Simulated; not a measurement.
Coupled-cluster diagnostics for the cluster Al3Sb3⁺.

Geometry of the doublet (PBE0-D4/def2-SVP):

| atom | x (Å) | y (Å) | z (Å) |
| --- | --- | --- | --- |
| Al1 | -0.5059 | 1.5961 | -0.3951 |
| Al2 | -1.2084 | -1.1203 | 0.2347 |
| Al3 | 1.5865 | -0.3019 | 0.1867 |
| Sb4 | 1.8458 | 1.6896 | -1.3718 |
| Sb5 | 0.7963 | -2.7696 | 0.3741 |
| Sb6 | -2.5142 | 0.9061 | 0.9714 |

In the def2 sets Sb takes a core potential; there is no spin–orbit coupling. Correlated methods freeze 27 core orbitals; core or outer-core shells of Sb are correlated, in sets that lack core-valence functions. In CCSD on the charge 1 doublet the largest single amplitude is 0.33, so its Hartree–Fock determinant may place the open shell otherwise than the density functionals do. The structure comes from a short search, and lower isomers may exist.

Geometry of the charge 1 quartet (PBE0-D4/def2-SVP):

Cartesian coordinates in Å:
```
Al 1.123 -0.313 -1.069
Al -0.318 1.497 0.398
Al -0.805 -1.185 0.671
Sb 0.597 -2.832 -0.757
Sb -2.126 0.592 2.020
Sb 1.528 2.240 -1.263
```

Task: Estimate the CCSD(T) correlation energy, the shares of MP2 and (T), T1 and the reference's ⟨S²⟩ for: charge 1, doublet, own geometry in def2-SVP; charge 1, quartet, own geometry in def2-SVP; and the rough time on 4 threads of Arm Neoverse N1 on a shared host.

Result: 
```tsv
state	basis	correlation (eV)	MP2 share (%)	(T) share (%)	T1	⟨S²⟩ (pure)	wall time	remarks
charge 1, doublet, own geometry	def2-SVP	-14.780	85.5	6.8	0.047	1.67 (0.75)	3.1 min	large T1 (0.047), spin-contaminated (⟨S²⟩ 1.67)
charge 1, quartet, own geometry	def2-SVP	-14.374	86.1	6.4	0.025	4.05 (3.75)	2.6 min	spin-contaminated (⟨S²⟩ 4.05)
```
Customary marks for T1 are 0.02 (closed shells), 0.045 (open shells) and about 0.05 (3d metals). T1 exceeds 0.02 in 2 of 2 rows and 0.045 in 1; the higher it lies, the less the single-reference result can be trusted.
